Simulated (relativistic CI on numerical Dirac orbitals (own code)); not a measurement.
**Electric-dipole lines of Lr30+**

These numbers are calculated, not measured: Dirac-Coulomb-Breit CI, KLI orbitals optimised for each configuration, model QED (radiative potential, 1s self-energy scaled to tabulated hydrogen-like ionisation energies), unscaled Slater integrals (own radial code, finite nucleus).

CI space (outside the closed core [Kr] 4d10 4f14): 5s2 5p6 5d5, 5s2 5p6 5d4 5f, 5s2 5p5 5d6, 5s2 5p6 5d4 6s, 5s2 5p6 5d4 5g, 5s2 5p5 5d5 5f, 5s 5p6 5d6, 5s2 5p6 5d4 6p, 5s2 5p6 5d3 5f 6s, 5s2 5p5 5d5 5g, 5s 5p6 5d5 5f, 5s2 5p6 5d3 6s 6p, 5s2 5p6 5d4 6d, 5s2 5p6 5d4 7s, 5s2 5p6 5d3 6s2, 5s2 5p6 5d2 5f 6s2, 5s2 5p6 5d2 5g 6s2, 5s2 5p5 5d3 5f 6s2, 5p6 5d7, 5p5 5d8, 5p5 5d7 5f. Double excitations out of closed p, d and f shells are left out; levels of such configurations are missing from the list, as are those of other unlisted configurations, and high levels can miss mixing partners. These lack a partner that the ground configuration has and come out too high: 5s2 5p5 5d5 5g.

```tsv
λ vac (nm)	Lower	Upper	A (s⁻¹)	gf	Branching (%)
5.6362	5s2 5p6 5d5 2D_5/2 [1]	5s2 5p6 5d4 5f 2F°_7/2 [231]	1.21e+12	4.61e+00	55.5
5.6514	5s2 5p6 5d5 4G_7/2 [3]	5s2 5p6 5d4 5f 2G°_9/2 [373]	2.28e+12	1.09e+01	41.7
5.6626	5s2 5p6 5d5 2H_11/2 [4]	5s2 5p6 5d4 5f 2I°_13/2 [375]	4.80e+12	3.23e+01	100.0
5.6692	5s2 5p6 5d5 6S_5/2 [2]	5s2 5p6 5d4 5f 4D°_7/2 [336]	1.66e+12	6.40e+00	52.7
5.6734	5s2 5p6 5d5 2D_5/2 [7]	5s2 5p6 5d4 5f 2F°_7/2 [392]	2.96e+12	1.14e+01	63.2
5.6759	5s2 5p6 5d5 2G_9/2 [6]	5s2 5p6 5d4 5f 2H°_11/2 [381]	4.16e+12	2.41e+01	82.5
5.6790	5s2 5p6 5d5 2F_7/2 [9]	5s2 5p6 5d4 5f 2H°_9/2 [400]	4.91e+12	2.38e+01	92.2
5.6823	5s2 5p6 5d5 6S_5/2 [2]	5s2 5p6 5d4 5f 6P°_3/2 [329]	3.17e+12	6.14e+00	78.0
5.6837	5s2 5p6 5d5 2H_11/2 [4]	5s2 5p6 5d4 5f 4H°_13/2 [368]	9.74e+11	6.60e+00	97.2
5.6871	5s2 5p6 5d5 2D_5/2 [1]	5s2 5p6 5d4 5f 2D°_5/2 [215]	5.55e+12	1.61e+01	99.9
5.6983	5s2 5p6 5d5 4G_7/2 [3]	5s2 5p6 5d4 5f 2F°_7/2 [355]	1.49e+12	5.79e+00	50.9
5.7033	5s2 5p6 5d5 2G_9/2 [6]	5s2 5p6 5d4 5f 2G°_9/2 [373]	2.75e+12	1.34e+01	50.5
5.7053	5s2 5p6 5d5 2D_5/2 [1]	5s2 5p6 5d4 5f 4D°_7/2 [210]	2.11e+12	8.26e+00	93.5
5.7126	5s2 5p6 5d5 2D_5/2 [7]	5s2 5p6 5d4 5f 2D°_5/2 [380]	2.76e+12	8.09e+00	59.4
5.7153	5s2 5p6 5d5 6S_5/2 [2]	5s2 5p6 5d4 5f 2F°_5/2 [323]	2.25e+12	6.61e+00	75.8
5.7233	5s2 5p6 5d5 2D_5/2 [1]	5s2 5p6 5d4 5f 4D°_3/2 [205]	2.44e+12	4.79e+00	96.4
5.7278	5s2 5p6 5d5 4G_7/2 [3]	5s2 5p6 5d4 5f 2D°_5/2 [348]	2.30e+12	6.78e+00	56.7
5.7296	5s2 5p6 5d5 2D_5/2 [1]	5s2 5p6 5d4 5f 4F°_7/2 [202]	1.10e+12	4.32e+00	90.8
5.7593	5s2 5p6 5d5 4G_7/2 [3]	5s2 5p6 5d4 5f 4F°_9/2 [337]	2.46e+12	1.22e+01	57.4
5.7625	5s2 5p6 5d5 2H_11/2 [4]	5s2 5p6 5d4 5f 2H°_11/2 [343]	3.84e+12	2.29e+01	85.3
```

Terms are leading LS components. Brackets give the number of a level in order of energy, since labels repeat. The list gives strong lines, with weight on those to low levels, without lines whose two gauges differ by over a factor of 2.5, among the lowest 400 of 10734 levels, so that lines to higher ones, which can be the strongest, are missing. Levels whose partners in the same complex of configurations lie outside the list can be far off, and so can their lines. Rates are taken at the computed energies, electric ones in the length gauge.

At this charge energies of transitions that change n are usually good to better than 1 %, and those within a shell (Δn = 0) to a few per cent. Terms inside the open d or f shell come out 10 to 20 % too wide with unscaled integrals.

LS names give the leading component of a level, which can be under half, so a name can repeat, a term be missing and a line seem to break the LS rules.

Run time: the run behind this took 18 s of wall time on one thread of Arm Neoverse V2. The host was shared, so the time is rough.
